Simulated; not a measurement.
Problem. These are the eigenvalues of the occupied orbitals of an atom or ion with whole-number occupations (hartree). Method: scalar-relativistic Kohn-Sham, PBE, spin-unpolarised, spherical densities, point nucleus; computed with a radial shooting solver on a logarithmic mesh with Libxc functionals.

1s: -5121.975
2s: -985.5916
2p: -793.8161
3s: -254.5054
3p: -202.2342
3d: -162.3622
4s: -67.50598
4p: -50.51009
4d: -35.32265
4f: -19.86505
5s: -15.42193
5p: -9.99987
5d: -4.83149
6s: -2.13750
6p: -0.90137
5f: -0.16644
7s: -0.14731

Which element is it, and in what charge state? The configuration may be excited.

Solution. Z = 99, einsteinium, charge 0: Es in [Rn] 5f11 7s2. The list shows which subshells hold electrons but not how many an open one holds; the 1s level, -5122 hartree, gives Z - s = 101.2 by -(Z - s)^2/2, which with screening and relativity narrows Z to a few neighbours, and the depths of the outer levels then fix element, charge and occupations together.

Cost: the calculation behind this needed 0.19 s of wall time on one thread (processor not recorded).
